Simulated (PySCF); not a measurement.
Dipole moment and polarisability of Au(CNMe)Cl

Compound: Au(CNMe)Cl, C2H3AuClN (singlet state).
Cartesian coordinates in Å at the PBE0-D3(BJ)/def2-SVP level; atoms count from 1:
```
atom  x, y, z in Å
Au1   -0.0114    0.0086   -2.7293
C2    -0.0067    0.0009   -0.8063
N3     0.0027   -0.0046    0.3581
C4     0.0063   -0.0055    1.7639
H5     0.2914    0.9887    2.1371
H6     0.7263   -0.7488    2.1352
H7    -0.9960   -0.2569    2.1397
Cl8   -0.0125    0.0177   -4.9984
```

Level: CAM-B3LYP/def2-SVPD (PySCF), static field, nuclei fixed, core orbitals frozen in the response. The polarisability tensor in these axes (au):

```
x    56.09   0.00   0.23
y     0.00  56.09  -0.28
z     0.23  -0.28 131.52
```

**Question.** What are the eigenvalues, a third of the trace, and Δα (Δα² = ½Σ(αi − αj)² over the three pairs)?

**Answer.** Principal values 56.09, 56.09 and 131.52 au; mean 81.23 au = 12.04 Å³ = 13.39 × 10⁻⁴⁰ C²·m²/J; Δα = 75.43 au (93 % of the mean).

**Question.** What is the dipole moment, and where does it point?

**Answer.** (0.02, -0.03, 10.31) D, 10.31 D in size, pointing from the negative to the positive side. Measured along this direction, the outermost atoms are Cl8 at the negative end and H6, H7 and H5 at the positive end.

**Question.** Find the Langevin capture rate constant for O2+ (31.990 u) meeting this molecule (272.962 u), k = 2.342 × 10⁻⁹ cm³/s × √(α in Å³ / reduced mass in u).

**Answer.** The reduced mass is 28.63 u, so k = 1.52 × 10⁻⁹ cm³/s. The formula leaves out the permanent dipole, which adds to the capture rate.

**Question.** How large is μ²/3kT at 350 K beside α?

**Answer.** In Gaussian units μ²/3kT = 732.94 Å³ against 12.04 Å³, a ratio of 60.89; the Debye molar polarisation (4π/3)N_A(α + μ²/3kT) is 1879.2 cm³/mol, leaving out the vibrational part.

**Question.** What would n − 1 = 2πNα be for an ideal gas of these molecules at 350 K and 1 atm, electronic part alone?

**Answer.** N = p/kT = 2.0968 × 10¹⁹ cm⁻³, so n − 1 = 2π × N × 12.04 × 10⁻²⁴ cm³ = 1586 × 10⁻⁶ at long wavelengths, for an ideal gas.

**Question.** Rayleigh depolarisation ratio (linearly polarised light, static tensor)?

**Answer.** ρ = 3Δα²/(45ᾱ² + 4Δα²) = 17070.4/(296950 + 22760.5) = 0.0534.

Isolated species at its PBE0-D3(BJ)/def2-SVP geometry, gas phase. Atoms past krypton carry effective core potentials; spin–orbit coupling is left out.

The TDDFT CAM-B3LYP/def2-SVPD run behind this (8 atoms in its input) took 21 s (wall time) on one thread (processor not recorded).
